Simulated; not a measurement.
A set of 12 reactions (ligand exchange), with CCSD(T)/CBS values in kJ/mol:

```tsv
reaction	ΔE
`C[CH2][AlH][TeH]` + H₂S → `C[CH2][AlH][SH]` + H₂Te	8.6
`[SnH3][c]1ccccc1` + NH₃ → `[NH2][SnH3]` + `c1ccccc1`	-6.9
`CO[SiH](F)S[SiH2]Cl` + H–F → `CO[SiH](F)S[SiH2]F` + HCl	-35.6
`CB[SiH2][SiH2][AlH2]` + PH₃ → `CBP` + `[AlH2][SiH2][SiH3]`	-37.1
`[OH][InH][ZnH]` + H₂S → `[OH][InH][SH]` + `[ZnH2]`	-18.9
`[NH2][Hf]([Cl])([Cl])[Cl]` + NH₃ → `[NH2][Hf]([NH2])([Cl])[Cl]` + HCl	93.0
`FC[SiH](F)[AlH2]` + `[OH][GaH2]` → `[AlH2][O][GaH2]` + `FC[SiH2]F`	-165.7
`C[CH](C)[MgH]` + CH₃SH → `C[S][MgH]` + `CCC`	-162.0
`S[SiH2]CCl` + NH₃ → `N[SiH2]CCl` + H₂S	10.3
`FB(F)O[SiH3]` + `[NH2][Al]([NH2])[F]` → `[NH2][Al]([F])[NH][SiH3]` + `OB(F)F`	29.6
`CC(C)[NH][Al]([F])[F]` + CH₃SH → `C[S][Al]([F])[F]` + `CC(C)N`	-14.7
`C[SiH2]SB(O)O` + `CC[SeH]` → `CC[Se][SiH2]C` + `OB(O)S`	6.0
```

Gas-phase electronic energies from the program, PBE0-D4/def2-TZVP geometries. CCSD(T)/CBS is the MP2 limit (def2-TZVPP, def2-QZVPP) plus CCSD(T) − MP2 in def2-TZVPP, frozen cores. This one scheme is used for every species. Functionals use def2-TZVPP. B3LYP here is the variant with VWN-RPA as its local correlation; programs differ in this. def2 core potentials past Kr. For Ga, Hf, In, Mg, Se, Sn, Te outer-core shells are correlated without core-valence functions, which leaves a few kJ/mol of doubt a bond. Scalar relativity is left out up to krypton. One conformer a species, not always the lowest.

Question: Give the mean, mean absolute and largest difference (level minus CCSD(T)/CBS, kJ/mol) for: PBE-D4, PBE0-D4, B3LYP-D4, ωB97X-V, ωB97M-V, r2SCAN, HF/def2-TZVPP, MP2/def2-TZVPP, CCSD/def2-TZVPP, CCSD(T)/def2-TZVPP, HF/def2-QZVPP, MP2/def2-QZVPP, HF/CBS(def2), MP2/CBS(def2). (Best estimate.)

Answer: The calculation gave: 
```json
{"level": "PBE-D4", "mean": "2.7", "mean absolute": "5.5", "largest": "26.7"}
{"level": "PBE0-D4", "mean": "1.6", "mean absolute": "4.0", "largest": "17.9"}
{"level": "B3LYP-D4", "mean": "-0.9", "mean absolute": "2.4", "largest": "-5.5"}
{"level": "ωB97X-V", "mean": "-1.8", "mean absolute": "3.1", "largest": "-6.7"}
{"level": "ωB97M-V", "mean": "-1.5", "mean absolute": "2.8", "largest": "-6.6"}
{"level": "r2SCAN", "mean": "-2.2", "mean absolute": "4.1", "largest": "-7.9"}
{"level": "HF/def2-TZVPP", "mean": "-7.7", "mean absolute": "11.8", "largest": "-23.4"}
{"level": "MP2/def2-TZVPP", "mean": "-0.9", "mean absolute": "3.7", "largest": "-14.3"}
{"level": "CCSD/def2-TZVPP", "mean": "-1.9", "mean absolute": "3.1", "largest": "-6.8"}
{"level": "CCSD(T)/def2-TZVPP", "mean": "-1.0", "mean absolute": "2.7", "largest": "-4.6"}
{"level": "HF/def2-QZVPP", "mean": "-8.0", "mean absolute": "12.4", "largest": "-24.7"}
{"level": "MP2/def2-QZVPP", "mean": "-0.5", "mean absolute": "3.6", "largest": "-12.9"}
{"level": "HF/CBS(def2)", "mean": "-8.0", "mean absolute": "12.5", "largest": "-24.9"}
{"level": "MP2/CBS(def2)", "mean": "0.0", "mean absolute": "3.7", "largest": "-11.0"}
```

The largest T1 diagnostic in the set is 0.017, for `[OH][InH][ZnH]` (customary mark 0.02).

CCSD(T)/CBS is a level of theory with its own doubt, and the functionals carry their triple-zeta basis error, so these figures describe this set and don't rank the functionals.

Wall-clock times of runs on species here (2 to 15 atoms): PBE-D4/def2-TZVPP single point (42 runs), 0.2 to 17 s each on 2 to 4 threads, plus one NVIDIA H100 GPU for 6 of the runs; B3LYP-D4/def2-TZVPP single point (42 runs), 0.25 to 19 s each on 2 to 4 threads, plus one NVIDIA H100 GPU for 6 of the runs; wB97X-V/def2-TZVPP single point (42 runs), 0.4 to 22 s each on 2 to 4 threads, plus one NVIDIA H100 GPU for 6 of the runs; CCSD(T)/def2-QZVPP single point (12 runs), 0.75 to 68 s each on 2 to 4 threads, plus one NVIDIA H100 GPU for 4 of the runs; PBE0-D4/def2-TZVP relaxation (42 runs), 0.6 s to 2.8 min each on 2 to 4 threads, plus one NVIDIA H100 GPU for 6 of the runs; PBE0-D4/def2-TZVP vibrational analysis (33 runs), 1.2 s to 6.4 min each on 2 to 4 threads, plus one NVIDIA H100 GPU for one of the runs. They ran on various AMD EPYC, Arm Neoverse and Intel Xeon processors (where recorded). Some hosts and some GPUs were shared, so the times are rough. The program was a development build.
